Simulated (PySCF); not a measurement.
Which method gave which barrier?

Saddle point of CH8FNSi, closed shell (CH₇NSi ([CH3][SiH2][NH2]) + HF → SiNH₄F ([NH2][SiH2][F]) + CH₄; bonds formed: Si1–F7, C2–H6; bonds broken: Si1–C2, H6–F7), PBE0-D4/def2-TZVP structure:

Si1  (-0.143, 0.675, 0.280)
C2  (0.584, -1.280, 0.551)
H3  (-0.997, 1.019, 1.437)
H4  (1.215, 1.178, 0.670)
N5  (-0.262, 1.374, -1.257)
H6  (-0.642, -1.050, 0.090)
F7  (-1.647, -0.503, -0.285)
H8  (0.873, -1.129, 1.592)
H9  (1.450, -1.235, -0.105)
H10  (0.189, -2.306, 0.493)
H11  (0.428, 2.018, -1.597)
H12  (-1.048, 1.240, -1.868)
(Å)

PySCF 2.14 with density fitting (its default auxiliary sets; JK sets also for MP2 and CCSD(T)); basis: def2-TZVPP, with def2-QZVPP for the basis limit; cores frozen in the correlated methods. Extrapolation: Hartree–Fock as exp(−7.88 √X), correlation as X^−2.97. Four methods, as single points on the PBE0-D4 structures, gave these electronic barriers from the start structure: 29.02, 36.06, 44.60, 54.15 kcal/mol.

(1) The methods were, in alphabetical order, BHLYP-D4, HF, r2SCAN-D4, SPW92. Which gave which? (Judge from chemistry; the calculation decides.)

No T1 diagnostic of these runs exceeds 0.012.

Answers

(1) By the calculation: SPW92 29.02; r2SCAN-D4 36.06; BHLYP-D4 44.60; HF 54.15 kcal/mol. For comparison, CCSD(T) at an estimated basis limit (MP2 extrapolated from triple and quadruple zeta, plus CCSD(T) − MP2 in triple zeta) gives 41.34 kcal/mol.

Labels in which every atom is bracketed show which atoms are joined, not bond orders.

For scale, one of the runs: CCSD(T)/def2-TZVPP, 247 basis functions, launched by `OMP_NUM_THREADS=4 python run.py`. The run took 7.4 min on 4 CPU threads of an AMD EPYC 9R45 (shared host), with 5.4 GiB of host memory at its peak.
